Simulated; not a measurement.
Problem. The mean radii <r> (bohr) of the occupied orbitals of an atom or ion are listed with their occupations. Calculated with a radial shooting solver on a logarithmic mesh with Libxc functionals: scalar-relativistic Kohn-Sham, r2SCAN, spin-unpolarised, spherical densities, finite nucleus; meta-GGA in the generalised Kohn-Sham scheme; Fermi nuclear charge, rms radius of each element as measured or else 0.836 A^(1/3) + 0.57 fm.

| orbital | occ. | <r> |
|---|---|---|
| 1s | 2 | 0.01016 |
| 2s | 2 | 0.04261 |
| 2p | 6 | 0.04255 |
| 3s | 2 | 0.1110 |
| 3p | 6 | 0.1201 |
| 3d | 10 | 0.1108 |
| 4s | 2 | 0.2370 |
| 4p | 6 | 0.2644 |
| 4d | 10 | 0.2731 |
| 4f | 14 | 0.2601 |
| 5s | 2 | 0.4715 |
| 5p | 6 | 0.5426 |
| 5d | 10 | 0.6138 |
| 6s | 2 | 0.9788 |
| 5f | 14 | 0.7516 |
| 6p | 6 | 1.233 |
| 7s | 1 | 2.634 |
| 6d | 9 | 1.929 |

Name the element and its charge.

Solution. Z = 110, darmstadtium, charge 0: Ds in [Rn] 5f14 6d9 7s1. The 1s radius gives Z: for a bare nucleus <r> = (2 gamma + 1)/(2Z) with gamma = sqrt(1 - (Z/c)^2), 0.009967 bohr for Z = 110, and screening makes it slightly larger (0.01016 here). The occupations add up to 110, and the charge is Z minus that.

The calculation behind this took 0.19 s of wall time on one thread (processor not recorded).
